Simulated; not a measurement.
Reactions of C2H3F3SeZn, SMILES `[CH3][Zn][Se]C(F)(F)F`.

Calculated with an electronic-structure code (gas phase, PBE0-D4/def2-TZVP geometries, no zero-point term in ΔE). CBS: MP2 limit from def2 TZ/QZ plus the TZ coupled-cluster correction, frozen cores. This one scheme is used for every species. DFT in def2-TZVPP. For Se outer-core shells are correlated without core-valence functions, which leaves a few kJ/mol of doubt a bond. Scalar relativity is left out up to krypton. Each species was taken in one conformer, which may not be the lowest. Close contacts that the SMILES don't draw, and that count in the energies: Cl···Zn 2.90 Å in `[CH3][Zn][S][Si](Cl)(Cl)Cl`.

```tsv
reaction	ωB97M-V (kJ/mol)	PBE0-D4 (kJ/mol)	MP2/CBS(def2) (kJ/mol)	CCSD/CBS(def2) (kJ/mol)
`[CH3][Zn][Se]C(F)(F)F` + `C=CC(C)C` → `[CH3][Zn][Se]C(C)C` + `C=CC(F)(F)F`	-17	-19	-26	-24
`[CH3][Zn][Se]C(F)(F)F` + CH₄ → `C[Se]C(F)(F)F` + `[CH3][ZnH]`	163	164	174	172
`[CH3][Zn][Se]C(F)(F)F` + `OBO` → `OB(O)[Se]C(F)(F)F` + `[CH3][ZnH]`	67	65	77	79
`[CH3][Zn][Se]C(F)(F)F` + `S[Si](Cl)(Cl)Cl` → `[CH3][Zn][S][Si](Cl)(Cl)Cl` + `FC(F)(F)[SeH]`	-6	-8	-10	-5
`[CH3][Zn][Se]C(F)(F)F` + PH₃ → `[CH3][Zn][PH2]` + `FC(F)(F)[SeH]`	70	65	73	74
`[CH3][Zn][Se]C(F)(F)F` + `NB(O)O` → `[CH3][Zn][NH2]` + `OB(O)[Se]C(F)(F)F`	138	138	131	142
`[CH3][Zn][Se]C(F)(F)F` + `BC` → `FC(F)(F)[SeH]` + `B[CH2][Zn][CH3]`	89	87	90	96
`[CH3][Zn][Se]C(F)(F)F` + H₂ → `FC(F)(F)[SeH]` + `[CH3][ZnH]`	101	102	121	108
`[CH3][Zn][Se]C(F)(F)F` + `COB(O)O` → `C[O][Zn][CH3]` + `OB(O)[Se]C(F)(F)F`	156	152	149	159
```

**Question.** Give the CCSD(T)/CBS values in the same order. (An estimate is asked.)

**Answer.** The calculation gave: -24, 171, 76, -7, 72, 136, 91, 112, 153 kJ/mol.

Largest T1 diagnostic: 0.015, for `C[O][Zn][CH3]`.

Wall-clock times of runs on species here (2 to 16 atoms): PBE0-D4/def2-TZVPP single point (21 runs), 0.05 to 14 s each on 2 to 4 threads, plus one NVIDIA H100 GPU for 3 of the runs; PBE0-D4/def2-TZVP vibrational analysis (16 runs), 0.15 s to 3.2 min each on 2 to 4 threads, plus one NVIDIA H100 GPU for 3 of the runs. They ran on various AMD EPYC, Arm Neoverse and Intel Xeon processors (where recorded). Some hosts and some GPUs were shared with other jobs. The program was a development build.
